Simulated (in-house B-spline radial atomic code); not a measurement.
Orbital energies and mean radii along the 13-electron series, configuration 1s2 2s2 2p6 3s2 3p1/2(1). The effective charge is n√(-2ε), a non-relativistic measure. Computed with a B-spline radial code for spherical atoms: Dirac-Hartree-Fock, jj configuration that fills j = l - 1/2 first, finite nuclei.

```json
{"ion": "Rn73+", "Z": "86", "energy of 2s1/2 (Eh)": "-906.11", "mean radius of 2s1/2 (bohr)": "0.061671", "energy of 3p1/2 (Eh)": "-360.15", "mean radius of 3p1/2 (bohr)": "0.14046", "energy of 2p1/2 (Eh)": "-882.69", "mean radius of 2p1/2 (bohr)": "0.050391", "effective charge of 2s1/2": "85.141"}
{"ion": "Fr74+", "Z": "87", "energy of 2s1/2 (Eh)": "-932.91", "mean radius of 2s1/2 (bohr)": "0.060649", "energy of 3p1/2 (Eh)": "-370.8", "mean radius of 3p1/2 (bohr)": "0.13818", "energy of 2p1/2 (Eh)": "-909.02", "mean radius of 2p1/2 (bohr)": "0.049493", "effective charge of 2s1/2": "86.39"}
{"ion": "Ra75+", "Z": "88", "energy of 2s1/2 (Eh)": "-960.28", "mean radius of 2s1/2 (bohr)": "0.059647", "energy of 3p1/2 (Eh)": "-381.67", "mean radius of 3p1/2 (bohr)": "0.13595", "energy of 2p1/2 (Eh)": "-935.93", "mean radius of 2p1/2 (bohr)": "0.04861", "effective charge of 2s1/2": "87.649"}
{"ion": "Ac76+", "Z": "89", "energy of 2s1/2 (Eh)": "-988.27", "mean radius of 2s1/2 (bohr)": "0.058663", "energy of 3p1/2 (Eh)": "-392.76", "mean radius of 3p1/2 (bohr)": "0.13376", "energy of 2p1/2 (Eh)": "-963.42", "mean radius of 2p1/2 (bohr)": "0.047744", "effective charge of 2s1/2": "88.916"}
{"ion": "Th77+", "Z": "90", "energy of 2s1/2 (Eh)": "-1016.82", "mean radius of 2s1/2 (bohr)": "0.057699", "energy of 3p1/2 (Eh)": "-404.06", "mean radius of 3p1/2 (bohr)": "0.13161", "energy of 2p1/2 (Eh)": "-991.52", "mean radius of 2p1/2 (bohr)": "0.046893", "effective charge of 2s1/2": "90.192"}
{"ion": "Pa78+", "Z": "91", "energy of 2s1/2 (Eh)": "-1046.04", "mean radius of 2s1/2 (bohr)": "0.05675", "energy of 3p1/2 (Eh)": "-415.6", "mean radius of 3p1/2 (bohr)": "0.12951", "energy of 2p1/2 (Eh)": "-1020.23", "mean radius of 2p1/2 (bohr)": "0.046056", "effective charge of 2s1/2": "91.479"}
{"ion": "U79+", "Z": "92", "energy of 2s1/2 (Eh)": "-1075.84", "mean radius of 2s1/2 (bohr)": "0.055821", "energy of 3p1/2 (Eh)": "-427.37", "mean radius of 3p1/2 (bohr)": "0.12745", "energy of 2p1/2 (Eh)": "-1049.58", "mean radius of 2p1/2 (bohr)": "0.045234", "effective charge of 2s1/2": "92.772"}
{"ion": "Np80+", "Z": "93", "energy of 2s1/2 (Eh)": "-1106.38", "mean radius of 2s1/2 (bohr)": "0.054903", "energy of 3p1/2 (Eh)": "-439.38", "mean radius of 3p1/2 (bohr)": "0.12542", "energy of 2p1/2 (Eh)": "-1079.59", "mean radius of 2p1/2 (bohr)": "0.044424", "effective charge of 2s1/2": "94.08"}
{"ion": "Pu81+", "Z": "94", "energy of 2s1/2 (Eh)": "-1137.5", "mean radius of 2s1/2 (bohr)": "0.054005", "energy of 3p1/2 (Eh)": "-451.62", "mean radius of 3p1/2 (bohr)": "0.12343", "energy of 2p1/2 (Eh)": "-1110.27", "mean radius of 2p1/2 (bohr)": "0.043628", "effective charge of 2s1/2": "95.394"}
{"ion": "Am82+", "Z": "95", "energy of 2s1/2 (Eh)": "?", "mean radius of 2s1/2 (bohr)": "?", "energy of 3p1/2 (Eh)": "?", "mean radius of 3p1/2 (bohr)": "?", "energy of 2p1/2 (Eh)": "?", "mean radius of 2p1/2 (bohr)": "?", "effective charge of 2s1/2": "?"}
{"ion": "Cm83+", "Z": "96", "energy of 2s1/2 (Eh)": "?", "mean radius of 2s1/2 (bohr)": "?", "energy of 3p1/2 (Eh)": "?", "mean radius of 3p1/2 (bohr)": "?", "energy of 2p1/2 (Eh)": "?", "mean radius of 2p1/2 (bohr)": "?", "effective charge of 2s1/2": "?"}
{"ion": "Bk84+", "Z": "97", "energy of 2s1/2 (Eh)": "?", "mean radius of 2s1/2 (bohr)": "?", "energy of 3p1/2 (Eh)": "?", "mean radius of 3p1/2 (bohr)": "?", "energy of 2p1/2 (Eh)": "?", "mean radius of 2p1/2 (bohr)": "?", "effective charge of 2s1/2": "?"}
{"ion": "Cf85+", "Z": "98", "energy of 2s1/2 (Eh)": "-1269.39", "mean radius of 2s1/2 (bohr)": "0.050545", "energy of 3p1/2 (Eh)": "-503.18", "mean radius of 3p1/2 (bohr)": "0.11583", "energy of 2p1/2 (Eh)": "-1240.15", "mean radius of 2p1/2 (bohr)": "0.04056", "effective charge of 2s1/2": "100.77"}
{"ion": "Es86+", "Z": "99", "energy of 2s1/2 (Eh)": "-1304.25", "mean radius of 2s1/2 (bohr)": "0.049713", "energy of 3p1/2 (Eh)": "-516.75", "mean radius of 3p1/2 (bohr)": "0.114", "energy of 2p1/2 (Eh)": "-1274.52", "mean radius of 2p1/2 (bohr)": "0.03982", "effective charge of 2s1/2": "102.15"}
{"ion": "Fm87+", "Z": "100", "energy of 2s1/2 (Eh)": "-1339.9", "mean radius of 2s1/2 (bohr)": "0.048894", "energy of 3p1/2 (Eh)": "-530.6", "mean radius of 3p1/2 (bohr)": "0.11221", "energy of 2p1/2 (Eh)": "-1309.71", "mean radius of 2p1/2 (bohr)": "0.03909", "effective charge of 2s1/2": "103.53"}
{"ion": "Md88+", "Z": "101", "energy of 2s1/2 (Eh)": "-1376.4", "mean radius of 2s1/2 (bohr)": "0.048086", "energy of 3p1/2 (Eh)": "-544.74", "mean radius of 3p1/2 (bohr)": "0.11044", "energy of 2p1/2 (Eh)": "-1345.74", "mean radius of 2p1/2 (bohr)": "0.038369", "effective charge of 2s1/2": "104.93"}
{"ion": "No89+", "Z": "102", "energy of 2s1/2 (Eh)": "-1413.76", "mean radius of 2s1/2 (bohr)": "0.047289", "energy of 3p1/2 (Eh)": "-559.18", "mean radius of 3p1/2 (bohr)": "0.1087", "energy of 2p1/2 (Eh)": "-1382.64", "mean radius of 2p1/2 (bohr)": "0.037657", "effective charge of 2s1/2": "106.35"}
{"ion": "Lr90+", "Z": "103", "energy of 2s1/2 (Eh)": "-1451.97", "mean radius of 2s1/2 (bohr)": "0.046505", "energy of 3p1/2 (Eh)": "-573.94", "mean radius of 3p1/2 (bohr)": "0.10698", "energy of 2p1/2 (Eh)": "-1420.43", "mean radius of 2p1/2 (bohr)": "0.036954", "effective charge of 2s1/2": "107.78"}
{"ion": "Rf91+", "Z": "104", "energy of 2s1/2 (Eh)": "-1491.14", "mean radius of 2s1/2 (bohr)": "0.045729", "energy of 3p1/2 (Eh)": "-589.01", "mean radius of 3p1/2 (bohr)": "0.10529", "energy of 2p1/2 (Eh)": "-1459.18", "mean radius of 2p1/2 (bohr)": "0.036259", "effective charge of 2s1/2": "109.22"}
{"ion": "Db92+", "Z": "105", "energy of 2s1/2 (Eh)": "-1531.26", "mean radius of 2s1/2 (bohr)": "0.044964", "energy of 3p1/2 (Eh)": "-604.42", "mean radius of 3p1/2 (bohr)": "0.10363", "energy of 2p1/2 (Eh)": "-1498.89", "mean radius of 2p1/2 (bohr)": "0.035571", "effective charge of 2s1/2": "110.68"}
```

Question: Fill in the row of Am82+.

Answer: energy of 2s1/2 (Eh): -1169.37; mean radius of 2s1/2 (bohr): 0.05312; energy of 3p1/2 (Eh): -464.12; mean radius of 3p1/2 (bohr): 0.12148; energy of 2p1/2 (Eh): -1141.64; mean radius of 2p1/2 (bohr): 0.042844; effective charge of 2s1/2: 96.721.

Question: Fill in the row of Cm83+.

Answer: energy of 2s1/2 (Eh): -1201.99; mean radius of 2s1/2 (bohr): 0.052247; energy of 3p1/2 (Eh): -476.88; mean radius of 3p1/2 (bohr): 0.11956; energy of 2p1/2 (Eh): -1173.74; mean radius of 2p1/2 (bohr): 0.042071; effective charge of 2s1/2: 98.061.

Question: Fill in the row of Bk84+.

Answer: energy of 2s1/2 (Eh): -1235.32; mean radius of 2s1/2 (bohr): 0.051389; energy of 3p1/2 (Eh): -489.9; mean radius of 3p1/2 (bohr): 0.11768; energy of 2p1/2 (Eh): -1206.56; mean radius of 2p1/2 (bohr): 0.04131; effective charge of 2s1/2: 99.411.

Question: How does the screening of 2s1/2 change?

Answer: Z less the effective charge goes from 0.86 at Z = 86 to -5.68 at Z = 105; as the effective charge is taken from the energy by the non-relativistic formula, relativistic binding enters this too.

Cost: 20 timed runs behind this took 0.14 to 0.37 s of wall time each (median 0.21 s), on one thread (processor not recorded).
